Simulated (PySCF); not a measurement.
These are PySCF with PBE-D3(BJ)/def2-TZVP // B3LYP-D3(BJ)/def2-TZVP values and carry that method's errors. All species are isolated molecules in the gas phase. One relaxed conformer stands for a flexible species; it need not be the lowest. 

Reference species (SMILES): `[H]/N=C\C=C` (C–C–C–N torsion 180°) (neutral, multiplicity 1).

```json
{
 "HOMO–LUMO gap": "3.76 eV",
 "LUMO": "-2.42 eV"
}
```

Changed species: `C(CN)#C`.

What does the change do to the HOMO–LUMO gap and LUMO?

the HOMO–LUMO gap rises by 1.75 eV, to 5.51 eV; the LUMO rises by 2.14 eV, to -0.28 eV.
